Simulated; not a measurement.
A nudged elastic band was laid between two geometries of GeH4O3 + H2O (11 atoms, charge 0, multiplicity 1).

Level of theory: RKS PBE-D4/def2-SVP.

```json
{"movable images": "7", "climbing image": "yes", "spring": "5.0 eV/Å²", "optimiser": "quadratic models (default)", "start path": "through a guess of the saddle point", "force threshold": "0.05 eV/Å", "iteration limit": "60", "end points": "relaxed"}
```

Initial state:

```xyz
11
Properties=species:S:1:pos:R:3
Ge -0.195 -0.038 0.274
H -0.501 -0.229 1.774
O 1.567 -0.284 -0.113
H 1.617 -0.858 -0.902
O -0.913 1.351 -0.586
H -1.533 0.957 -1.232
O -0.975 -1.386 -0.661
H -1.137 -2.163 -0.096
O 1.162 1.837 1.273
H 1.806 1.473 0.621
H 1.505 1.482 2.116
```

Final state:

```xyz
11
Properties=species:S:1:pos:R:3
Ge 0.247 0.396 -0.453
H -0.275 -0.273 3.366
O 1.529 -0.054 -1.608
H 1.694 -1.013 -1.524
O -0.970 1.453 -1.194
H -1.452 0.966 -1.889
O -0.425 -1.156 0.124
H -0.745 -1.053 1.041
O 0.886 1.368 0.900
H 1.862 1.340 0.880
H 0.054 0.168 2.824
```

(1) Which bonds break or form, and what moves?

(2) What energy profile does the band end with?

(3) What is the geometry of the highest image?

(4) What are the harmonic wavenumbers there?

Results:

(1) Bonds broken: Ge1–H2, O9–H11. Bonds formed: Ge1–O9, H2–H11. GeH4O3 + H2O becomes GeH4O4 + H2.

(2) The run converged. The highest image is number 4 of 0 to 8, 34.1 kcal/mol above the first end and 34.0 kcal/mol above the last; the last end lies 0.1 kcal/mol above the first. A vibrational analysis at the climbing image gives one clearly imaginary mode, 1181i cm⁻¹: a first-order saddle point. The orbitals stay closed-shell, which can raise the energy where a bond breaks towards radicals; this wasn't checked here.

```
image  path coordinate (Å)  energy (kcal/mol)  Ge1–H2 (Å)  O9–H11 (Å)  Ge1–O9 (Å)
    0                 0.00                0.0        1.54        0.98        2.52
    1                 0.57                0.9        1.55        0.98        2.42
    2                 1.14                4.5        1.57        0.98        2.36
    3                 1.70               14.6        1.65        1.00        2.18
    4                 2.27               34.1        1.95        1.29        1.96
    5                 2.99               15.4        2.47        1.81        1.81
    6                 3.70                4.9        3.04        2.08        1.79
    7                 4.42                0.9        3.56        2.27        1.78
    8                 5.13                0.1        3.91        2.42        1.78
```

(3) 
```xyz
11
Properties=species:S:1:pos:R:3:forces:R:3
Ge 0.163 0.245 0.021 0.01 -0.02 -0.01
H -0.261 -0.062 1.900 0.00 0.01 0.00
O 1.744 -0.111 -0.745 0.00 0.00 0.00
H 1.678 -0.991 -1.167 0.00 0.00 0.00
O -0.925 1.425 -0.749 0.00 0.00 0.00
H -1.576 0.910 -1.265 -0.01 0.00 0.00
O -0.625 -1.365 -0.267 0.01 0.01 0.00
H -1.196 -1.599 0.489 -0.01 -0.01 0.00
O 1.018 1.559 1.192 -0.01 0.00 0.00
H 1.989 1.426 1.134 0.00 0.00 0.01
H 0.395 0.703 1.924 0.01 0.00 0.00
```

(4) 1181i, 108, 145, 211, 232, 251, 266, 308, 382, 420, 516, 553, 648, 670, 721, 833, 867, 887, 918, 960, 1307, 1563, 1986, 3643, 3699, 3704, 3727 cm⁻¹.

Run time: 81 s on 4 threads of Arm Neoverse V2, on a shared host, peak memory 0.17 GiB.
